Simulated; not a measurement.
Species: Fl I. Configuration: [Rn] 5f14 6d10 7s2 7p2 (a chosen configuration; the ground configuration is not known). Calculated with a radial shooting solver on a logarithmic mesh with Libxc functionals: non-relativistic Kohn-Sham, TPSS, spin-unpolarised, spherical densities, point nucleus; meta-GGA in the generalised Kohn-Sham scheme; relativity is left out, which matters for an element this heavy.

Radial electron density D(r) = 4 pi r^2 rho(r):

r (bohr)  D(r) (e/bohr)
0.001168          14.16
0.001371          18.61
0.001609          24.28
0.001903          31.78
0.002233          40.60
0.002621          51.19
0.003076          63.59
0.003638          78.35
0.00427           93.58
0.005011          109.1
0.005927          124.6
0.006956          136.9
0.008162          145.5
0.009579          149.3
0.01133           148.4
0.0133            144.4
0.0156            140.8
0.01846           142.2
0.02166           152.2
0.02542           170.9
0.02983           194.2
0.03529           214.3
0.04141           220.9
0.0486            213.6
0.05749           200.4
0.06746           196.7
0.07917           208.0
0.0929            223.4
0.1099            222.1
0.129             198.2
0.1513            172.8
0.179             169.6
0.2101            180.4
0.2465            171.2
0.2893            130.2
0.3422            85.58
0.4016            73.41
0.4713            81.47
0.5575            79.69
0.6543            60.48
0.7678            39.80
0.901             28.70
1.066             24.19
1.251             19.94
1.468             14.17
1.736             8.570
2.038             5.032
2.391             3.131
2.806             2.143
3.319             1.474
3.895            0.9563
4.571            0.5371
5.407            0.2468
6.346            0.1013
7.447           0.03532
8.739           0.01003
10.34          0.002039
12.13         0.0003302

D(r) has 5 maxima, at r = 0.0100, 0.0411, 0.101, 0.219, 0.507 bohr, and minima at 0.0165, 0.0648, 0.168, 0.395 bohr, inside which lie 1.87, 11.35, 31.97, 61.96 electrons.

The run behind this took 0.14 s (wall time) on one thread of AMD EPYC 7R43. The host was shared, so the time is rough.
